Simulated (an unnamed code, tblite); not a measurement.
Forces on Sn(vinyl)(NHEt)3 (C₈H₂₁N₃Sn) at its PBE-D4/def2-SVP geometry. Charge 0, multiplicity 1.

In the def2 sets Sn takes a core potential; there is no spin–orbit coupling. The xTB rows come from tblite. Single mean-field runs in def2-TZVP are fitted with def2-universal-jkfit.

GFN2-xTB (tblite), largest force 1.70 eV/Å:

```xyz
33
positions Å, forces eV/Å
Sn    0.058    0.056   -0.024   -0.258   -0.154    0.099
C     1.045    1.839   -0.731    0.415    1.590    0.446
C     1.130    2.917    0.073   -0.021   -0.551   -0.478
H     1.472    1.872   -1.749   -0.282   -0.040    0.661
H     0.706    2.910    1.093    0.347    0.001   -0.833
H     1.622    3.853   -0.252   -0.341   -0.656    0.201
N    -0.088    0.351    2.016   -0.072   -0.208    0.275
C    -1.025   -0.456    2.790   -0.323    0.086    0.150
C    -0.605   -1.910    3.038    0.227   -0.511    0.078
H     0.831    0.409    2.473   -0.534   -0.237   -0.119
H    -1.207    0.043    3.771    0.269   -0.191   -0.493
H    -1.998   -0.448    2.254    0.610    0.005    0.190
H    -0.528   -2.469    2.080   -0.071    0.447    0.509
H    -1.337   -2.446    3.678    0.404    0.468   -0.403
H     0.384   -1.964    3.541   -0.575    0.115   -0.297
N     0.930   -1.710   -0.689    0.497   -0.300   -0.055
C     2.038   -1.648   -1.637   -0.004   -0.118   -0.450
C     3.383   -1.169   -1.077    0.412    0.103    0.311
H     1.160   -2.325    0.103    0.079    0.314   -0.530
H     2.177   -2.658   -2.094   -0.109    0.420    0.430
H     1.739   -0.991   -2.486    0.100   -0.258    0.606
H     3.303   -0.134   -0.679   -0.030   -0.629   -0.259
H     4.180   -1.178   -1.851   -0.625   -0.028    0.427
H     3.719   -1.823   -0.243   -0.273    0.373   -0.518
N    -1.921   -0.199   -0.541   -0.169    0.038   -0.256
C    -2.770    0.945   -0.852   -0.307    0.166    0.250
C    -2.526    1.610   -2.213    0.094    0.118   -0.510
H    -2.007   -0.945   -1.242   -0.077    0.561    0.219
H    -3.838    0.628   -0.791    0.601   -0.027   -0.121
H    -2.647    1.702   -0.045    0.120   -0.453   -0.450
H    -1.495    2.017   -2.276   -0.600   -0.273    0.123
H    -3.234    2.446   -2.395    0.423   -0.567    0.240
H    -2.652    0.877   -3.039    0.074    0.398    0.557
```

r2SCANh-D4/def2-TZVP (unnamed code), largest force 0.67 eV/Å:

```
Sn -0.266 -0.133 0.160
C 0.106 0.485 0.196
C -0.029 -0.318 -0.240
H -0.223 0.028 0.581
H 0.252 0.001 -0.618
H -0.286 -0.561 0.179
N 0.479 -0.146 -0.286
C -0.449 0.034 0.202
C 0.139 -0.321 0.031
H -0.582 -0.091 -0.247
H 0.136 -0.253 -0.513
H 0.540 0.000 0.277
H -0.045 0.313 0.474
H 0.361 0.314 -0.341
H -0.515 0.060 -0.268
N -0.016 0.159 0.579
C 0.106 -0.104 -0.518
C 0.258 0.111 0.206
H -0.086 0.391 -0.513
H -0.081 0.526 0.286
H 0.139 -0.315 0.489
H 0.026 -0.547 -0.212
H -0.454 -0.003 0.384
H -0.207 0.336 -0.452
N 0.501 -0.249 -0.301
C -0.388 0.237 0.231
C 0.109 0.100 -0.323
H 0.034 0.509 0.389
H 0.575 0.138 -0.053
H -0.010 -0.401 -0.428
H -0.545 -0.225 0.052
H 0.361 -0.445 0.134
H 0.061 0.370 0.463
```

PBE0-D4/def2-TZVP (unnamed code), largest force 0.65 eV/Å:

```
Sn -0.297 -0.145 0.170
C 0.075 0.474 0.248
C -0.033 -0.377 -0.290
H -0.211 0.023 0.550
H 0.231 -0.001 -0.568
H -0.266 -0.523 0.166
N 0.448 -0.229 -0.252
C -0.320 0.037 0.128
C 0.114 -0.225 0.007
H -0.586 -0.083 -0.252
H 0.123 -0.237 -0.487
H 0.500 -0.003 0.260
H -0.042 0.283 0.445
H 0.329 0.291 -0.313
H -0.475 0.053 -0.244
N 0.074 0.223 0.537
C 0.065 -0.083 -0.385
C 0.163 0.084 0.168
H -0.105 0.388 -0.513
H -0.080 0.499 0.267
H 0.139 -0.305 0.455
H 0.030 -0.504 -0.197
H -0.420 -0.003 0.351
H -0.186 0.309 -0.417
N 0.470 -0.142 -0.335
C -0.279 0.154 0.184
C 0.097 0.056 -0.226
H 0.036 0.498 0.403
H 0.544 0.132 -0.047
H -0.020 -0.376 -0.408
H -0.503 -0.202 0.046
H 0.331 -0.408 0.126
H 0.055 0.343 0.423
```

Wall time of the runs with 33 atoms in the input: PBE0-D4/def2-TZVP single point in the unnamed code, 8 s on one NVIDIA H100 GPU, with 2 threads; r2SCANh-D4/def2-TZVP single point in the unnamed code, 8.5 s on one NVIDIA H100 GPU, with 2 threads. They ran on 2 threads of AMD EPYC 7R13, plus one NVIDIA H100 GPU. Each time covers all that its run computed. The hosts and some GPUs were shared with other jobs. The unnamed code was a development build.
